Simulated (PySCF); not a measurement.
An unknown is described by computed data only.

Elements present: C, H, N and Si. Monoisotopic mass: 105.0430 u.

* UV, strongest line: among the 8 lowest singlet transitions: S4 at 6.49 eV (191 nm, f = 0.138) [TDDFT CAM-B3LYP/def2-SVPD]
* Dipole: 0.80 D [CAM-B3LYP/def2-SVPD]
* 1H NMR: chemical shifts (computed TMS as zero) by class: 5.08 (2 H), 3.25 (3 H), 2.56 (6 H) ppm [GIAO PBE0/pcSseg-1]
* Polarisability: 90.6 au [CAM-B3LYP/def2-SVPD]
* UV, first state: lowest singlet excitation: 5.17 eV (240 nm, f = 0.018) [TDDFT CAM-B3LYP/def2-SVPD]
* 13C NMR: chemical shifts (computed TMS as zero) by class: 42.7 (2 C) ppm [GIAO PBE0/pcSseg-1]
* Rotational structure: rotational constants A, B, C: 4.739, 1.571, 1.558 GHz [GFN2-xTB]
* NMR, other nuclei: isotropic shieldings of nuclei other than C and H, by class: 260 (1 N), 386 (1 Si), 484 (1 Si) ppm [GIAO PBE0/pcSseg-1]

Gas-phase values; electronic properties from PySCF, density fitting. Levels stand in brackets. One conformer (not necessarily the lowest) at the GFN2-xTB geometry, without solvent, vibrations or thermal averaging. NMR values are class means; diastereotopic atoms form classes of their own.

Q: Which formula fits the mass and the elements?

A: C2H11NSi2 (calculated 105.0430). No other formula that holds each of these elements comes within 0.0003 u with a fitting electron parity and a possible valence count.

Q: What is the compound? Reason from the data.

A: Numbering: `[CH3:1][N:2]([CH3:3])[SiH2:4][SiH3:5]`. Its formula, C2H11NSi2, gives 0 degrees of unsaturation, so no ring and no π bond. 2 carbons fall into 1 class: N-methyl carbon [C1/C3] (42.7 ppm, 2 C). Hydrogen classes from least to most shielded: 2 H on an SiH2 silicon, Si4 (5.08 ppm), 3 H on an SiH3 silicon, Si5 (3.25 ppm), 6 H on 2 N-methyl carbons, C1/C3 (2.56 ppm). The other shieldings belong to: 260 ppm, silicon-bound nitrogen [N2]; 386 ppm, SiH2 silicon [Si4]; 484 ppm, SiH3 silicon [Si5]. The optimised geometry has point group Cs and is an asymmetric top. Structure: `CN(C)[SiH2][SiH3]`. Computed isomers that give other values at the same levels: `CC[SiH2]N[SiH3]` (13C chemical shifts (computed TMS as zero) by class: 9.1 (1 C), 9.0 (1 C) ppm); `CN[SiH2][SiH2]C` (13C chemical shifts (computed TMS as zero) by class: 35.9 (1 C), -10.0 (1 C) ppm); `C[SiH](C)[SiH2]N` (13C chemical shifts (computed TMS as zero) by class: -5.3 (2 C) ppm). The assignments are read from this structure; whether some other isomer fits the data as well wasn't checked.

Shape of the structure used: `[CH3:1][N:2]([CH3:3])[SiH2:4][SiH3:5]`: C1–N2–Si4–Si5 74°.

Wall time of the runs with 16 atoms in the input: PBE0/pcSseg-1 NMR shielding (4 runs), 30 to 50 s each; TDDFT CAM-B3LYP/def2-SVPD, 67 s. They ran on one thread of AMD EPYC or Intel Xeon at 2.7 GHz. This isn't a like-for-like benchmark. The hosts were shared with other jobs, which can slow a run.
